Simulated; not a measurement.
Reactions of C$_{7}$H$_{17}$N (`CC(C)NC(C)(C)C`).

Program: an electronic-structure code. Geometries: PBE0-D4/def2-TZVP. ΔE: electronic, gas phase. CBS: MP2 limit from def2 TZ/QZ plus the TZ coupled-cluster correction, frozen cores. This one scheme is used for every species. def2 core potentials past Kr. For In, Sn, W outer-core shells are correlated without core-valence functions, which leaves a few kJ/mol of doubt a bond. Each species was taken in one conformer, which may not be the lowest.

Question: Order these by ΔE at CCSD(T)/CBS, lowest first. (Best estimate.)
A. `CC(C)NC(C)(C)C` + `[OH][InH2]` → `C[O][InH2]` + `CCNC(C)(C)C`
B. `CC(C)NC(C)(C)C` + `[NH2][Sn]([Cl])([Cl])[Cl]` → `CC(C)(C)[NH][Sn]([Cl])([Cl])[Cl]` + `CC(C)N`
C. `CC(C)NC(C)(C)C` + NH₃ → `CC(C)N` + `CC(C)(C)N`
D. `CC(C)NC(C)(C)C` + `[NH2][W](=[O])([OH])=[S]` → `C[O][W]([NH2])(=[O])=[S]` + `CCNC(C)(C)C`
E. `CC(C)NC(C)(C)C` + `CC(C)(C)O` → `CC(C)(C)OC(C)(C)C` + `CC(C)N`
F. `CC(C)NC(C)(C)C` + `[NH2][Al]([F])[SH]` → `C[S][Al]([NH2])[F]` + `CCNC(C)(C)C`

Answer: B (-5.1 kcal/mol), C (-1.4 kcal/mol), E (+4.5 kcal/mol), F (+7.0 kcal/mol), D (+12.0 kcal/mol), A (+16.6 kcal/mol).

Largest T1 diagnostic: 0.022, for `[NH2][W](=[O])([OH])=[S]`.

Wall-clock times of runs on species here: PBE0-D4/def2-TZVP vibrational analysis (9 runs), 7.5 s to 8.9 min each. They ran on 2 to 4 threads of AMD EPYC 7R13 or Arm Neoverse V2 (where recorded), plus one NVIDIA H100 GPU for one of the runs. Some shared hosts and GPUs; development build.
